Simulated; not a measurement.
`[NH2][GaH][SiH3]` + `CC(F)OC=N` → `CC(F)[O][GaH][NH2]` + `N=C[SiH3]`  (formal exchange of groups at a Ga–Si bond)

Program: an electronic-structure code. Geometries: PBE0-D4/def2-TZVP. ΔE: electronic, gas phase. CCSD(T)/CBS is the MP2 limit (def2-TZVPP, def2-QZVPP) plus CCSD(T) − MP2 in def2-TZVPP, frozen cores. DFT in def2-TZVPP. B3LYP here is the variant with VWN-RPA as its local correlation; programs differ in this. For Ga outer-core shells are correlated without core-valence functions, which leaves a few kJ/mol of doubt a bond. Scalar relativity is left out up to krypton. Each species was taken in one conformer, which may not be the lowest.

`[NH2][GaH][SiH3]`:

Z-matrix (Å, degrees):
```
Si
Ga 1 2.403
H 1 1.490 2 111.0
H 1 1.490 2 111.8 3 -120.4
H 1 1.490 2 111.0 3 119.2
N 2 1.817 1 117.0 3 120.3
H 2 1.567 1 127.6 3 -59.7
H 6 1.006 2 124.0 1 -0.0
H 6 1.006 2 124.1 1 -180.0
```

`CC(F)OC=N`:

```xyz
12

C    -0.994   -1.598    0.111
C     0.104   -0.585    0.221
F     0.736   -0.720    1.433
O    -0.470    0.696    0.171
C     0.327    1.719   -0.191
N     1.530    1.585   -0.522
H    -0.578   -2.601    0.213
H    -1.731   -1.434    0.899
H    -1.484   -1.514   -0.860
H     0.872   -0.673   -0.550
H    -0.249    2.646   -0.154
H     1.936    2.480   -0.772
```

`CC(F)[O][GaH][NH2]`:

Z-matrix (Å, degrees):
```
C
C 1 1.508
H 1 1.093 2 109.9
H 1 1.091 2 109.4 3 -119.6
H 1 1.091 2 110.7 3 120.2
F 2 1.407 1 107.4 3 -61.2
O 2 1.360 1 114.2 3 59.9
H 2 1.097 1 111.7 3 -176.1
Ga 7 1.808 2 121.6 1 -79.7
N 9 1.802 7 109.1 2 -164.9
H 9 1.546 7 124.6 2 18.4
H 10 1.004 9 124.4 7 179.4
H 10 1.005 9 122.6 7 5.7
```

`N=C[SiH3]`:

Z-matrix (Å, degrees):
```
Si
C 1 1.889
H 1 1.488 2 108.9
H 1 1.481 2 109.8 3 -121.3
H 1 1.488 2 108.9 3 117.3
N 2 1.269 1 119.7 3 121.5
H 2 1.102 1 118.3 3 -58.6
H 6 1.023 2 111.5 1 180.0
```

**Question.** Is it downhill or uphill in electronic energy at CCSD(T)/CBS, and by how much? (An estimate is asked.)

**Answer.** The calculation gave: Downhill: ΔE = -0.43 eV.

**Question.** What do these levels give: PBE-D4, B3LYP-D4, ωB97X-V, PBE, r2SCAN, PBE0, B3LYP, HF/def2-TZVPP, HF/def2-QZVPP, MP2/def2-QZVPP, SCS-MP2/def2-QZVPP, CCSD/CBS(def2)? (Estimate.)

**Answer.** Computed: PBE-D4 -0.16, B3LYP-D4 -0.35, ωB97X-V -0.35, PBE -0.15, r2SCAN -0.26, PBE0 -0.19, B3LYP -0.33, HF/def2-TZVPP -0.49, HF/def2-QZVPP -0.50, MP2/def2-QZVPP -0.49, SCS-MP2/def2-QZVPP -0.54, CCSD/CBS(def2) -0.45 eV.

Largest T1 diagnostic among the species: 0.015.

From PBE to PBE0 (25 % exact exchange), in def2-TZVPP and without D4, ΔE moves by −0.04 eV.

Wall times of runs on species here (8 to 13 atoms): PBE-D4/def2-TZVPP single point (4 runs), 1.6 to 6.5 s each on 2 to 4 threads, plus one NVIDIA H100 GPU for one of the runs; B3LYP-D4/def2-TZVPP single point (4 runs), 2.2 to 6.5 s each on 2 to 4 threads, plus one NVIDIA H100 GPU for one of the runs; PBE0-D4/def2-TZVP relaxation (4 runs), 32 to 71 s each on 2 to 4 threads, plus one NVIDIA H100 GPU for one of the runs; PBE0-D4/def2-TZVP vibrational analysis (3 runs), 52 s to 1.9 min each on 2 threads, plus one NVIDIA H100 GPU for one of the runs. They ran on various AMD EPYC and Arm Neoverse processors. The hosts and some GPUs were shared, so the times are rough. The program was a development build.
